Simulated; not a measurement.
The numbers below are computed, except where a source is named.
Problem. All-electron atom: the rutherfordium ion Rf2+ in [Rn] 5f13 7s2 7p1 (not the ground configuration). Code: a radial shooting solver on a logarithmic mesh with Libxc functionals. Model: Dirac Kohn-Sham, LDA (Slater exchange, Perdew-Wang correlation), spin-unpolarised, spherical densities, point nucleus; open shells fill j = l - 1/2 first. Some entries of the table are withheld. Estimate them.

orbital  occ.  eigenvalue (eV)  <r^2> (bohr^2)  <1/r> (bohr^-1)
1s1/2       2        -157699.4       0.0001801            158.2
2s1/2       2        -30962.12        0.002598            41.20
2p1/2       2        -29948.12        0.001735            40.96
2p3/2       4        -22745.43        0.002889            26.30
3s1/2       2        -8128.743         0.01699            14.66
3p1/2       2        -7672.879             (1)            14.51
3p3/2       4        -5960.543             (2)            10.60
3d3/2       4        -5284.443             (3)              (4)
3d5/2       6        -4967.178             (5)              (6)
4s1/2       2        -2234.911         0.07703            6.265
4p1/2       2        -2023.599         0.07572            6.136
4p3/2       4        -1550.322          0.1009            4.798
4d3/2       4        -1229.540         0.09722            4.630
4d5/2       6        -1147.921          0.1047            4.394
4f5/2       6              (7)             (8)            4.167
4f7/2       8              (9)            (10)            4.079
5s1/2       2        -551.8798          0.3078            2.867
5p1/2       2        -462.8397          0.3256            2.747
5p3/2       4        -335.0256          0.4341            2.227
5d3/2       4        -207.9702          0.5121            2.013
5d5/2       6        -189.3177          0.5547            1.915
6s1/2       2        -103.7021           1.417            1.214
6p1/2       2         -75.5155            (11)            1.094
6p3/2       4         -53.3659            (12)           0.8777
5f5/2       6         -46.3058          0.9703            1.457
5f7/2       7         -43.1797           1.027            1.416
7s1/2       2         -22.9587           8.059           0.4736
7p1/2       1         -16.7461           10.93           0.4036
7p3/2       0         -13.6396           14.81           0.3436

Solution. 
(1) 3p1/2 <r^2> (bohr^2): 0.01506
(2) 3p3/2 <r^2> (bohr^2): 0.02107
(3) 3d3/2 <r^2> (bohr^2): 0.01555
(4) 3d3/2 <1/r> (bohr^-1): 10.51
(5) 3d5/2 <r^2> (bohr^2): 0.01711
(6) 3d5/2 <1/r> (bohr^-1): 9.846
(7) 4f5/2 eigenvalue (eV): -724.9430
(8) 4f5/2 <r^2> (bohr^2): 0.09263
(9) 4f7/2 eigenvalue (eV): -701.7423
(10) 4f7/2 <r^2> (bohr^2): 0.09599
(11) 6p1/2 <r^2> (bohr^2): 1.703
(12) 6p3/2 <r^2> (bohr^2): 2.447

Time and hardware: the calculation behind this took 0.3 s on one thread (processor not recorded).
